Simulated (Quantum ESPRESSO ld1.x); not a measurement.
All-electron atom: At VIII in [Xe] 4f14 5d10. Calculated with ld1.x of Quantum ESPRESSO 7.5: Dirac Kohn-Sham, PBE, spin-unpolarised, spherical densities, point nucleus.

Unscreened Slater integrals over Kohn-Sham orbitals (hartree). Large and small components are both included.

F0(5d5/2,5d5/2): 0.82102
F2(5d5/2,5d5/2): 0.43692
F4(5d5/2,5d5/2): 0.29592
F0(5d5/2,5d3/2): 0.83218
F2(5d5/2,5d3/2): 0.44228
G2(5d5/2,5d3/2): 0.44141
G4(5d5/2,5d3/2): 0.29902
F0(5d5/2,5p3/2): 0.88942
F2(5d5/2,5p3/2): 0.46395
G1(5d5/2,5p3/2): 0.57728
G3(5d5/2,5p3/2): 0.36268
F0(5d5/2,5p1/2): 0.91904
G3(5d5/2,5p1/2): 0.33496
F0(5d3/2,5d3/2): 0.84397
F2(5d3/2,5d3/2): 0.44868
F0(5d3/2,5p3/2): 0.90452
F2(5d3/2,5p3/2): 0.47570
G1(5d3/2,5p3/2): 0.59865
G3(5d3/2,5p3/2): 0.37625
F0(5d3/2,5p1/2): 0.93632
G1(5d3/2,5p1/2): 0.56386
F0(5p3/2,5p3/2): 0.98322
F2(5p3/2,5p3/2): 0.53189
F0(5p3/2,5p1/2): 1.0270
G2(5p3/2,5p1/2): 0.53465
F0(5p1/2,5p1/2): 1.0802

Cost: the calculation behind this took 1.4 s (wall time) on one thread (processor not recorded).
